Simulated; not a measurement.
Relaxed structures of C2H5OSi (charge +1), singlet (PBE0-D4/def2-TZVP; forces vanish, vibrations not checked; lower isomers may exist, and structures with a doubtful reference or unclear bonds are left out; Å). Basis: def2-TZVPP; cores frozen in the correlated methods.

Task: Rank them by CCSD(T) energy, lowest first, and give each one's height above the lowest. Links in brackets join atoms within 1.22 times the sum of their covalent radii (1.1 for two metals). (To be estimated.)
A.
C₂H₅OSi ([CH2][CH][SiH][OH]), total charge +1
```
9
angstrom
C -1.0384 -0.0576 0.0963
C -1.6780 1.0591 0.4817
Si 0.6658 0.1766 -0.3823
O 1.6670 -0.9331 -0.8796
H -1.5387 -1.0206 0.0836
H -1.1968 2.0345 0.5023
H 1.2835 1.5058 -0.3408
H -2.7183 1.0389 0.7942
H 1.5182 -1.8774 -0.9983
```
B.
C₂H₅OSi ([OH][CH][CH][SiH2]), total charge +1
```
9
angstrom
C 0.3038 -0.5570 -0.1541
C -0.9513 -0.0037 -0.1487
Si 1.6764 0.3939 0.3672
O -1.9786 -0.6946 -0.5317
H -2.8099 -0.2005 -0.4849
H -1.1295 1.0228 0.1733
H 1.4678 1.7840 0.8079
H 3.0358 -0.1657 0.3748
H 0.4105 -1.5857 -0.4872
```
C.
C₂H₅OSi ([CH2][C]1[OH][SiH2]1), total charge +1
```
9
angstrom
C -1.5661 -0.4899 0.7335
C -0.3291 -0.1780 0.4605
Si 1.3774 0.3487 0.3707
O 0.3503 -0.4382 -0.8930
H -2.2194 -0.9879 0.0251
H -1.9585 -0.2382 1.7129
H 1.7212 1.7150 -0.0385
H 2.4161 -0.5589 0.8756
H 0.4296 -1.3752 -1.1414
```

Result: By the calculation: A (0.00 kcal/mol), B (33.81 kcal/mol), C (47.82 kcal/mol). Heights count from the lowest.

No T1 diagnostic of these runs exceeds 0.016.

For scale, one of the runs: CCSD(T)/def2-TZVPP, 205 basis functions, launched by `dft run in.yaml --threads 2 --pin off --events-out ev --progress --plain --max-ram 4352MiB`. Hardware: 2 CPU threads of an Arm Neoverse V2, shared host. Wall time 70 s; peak host memory 2.6 GiB.
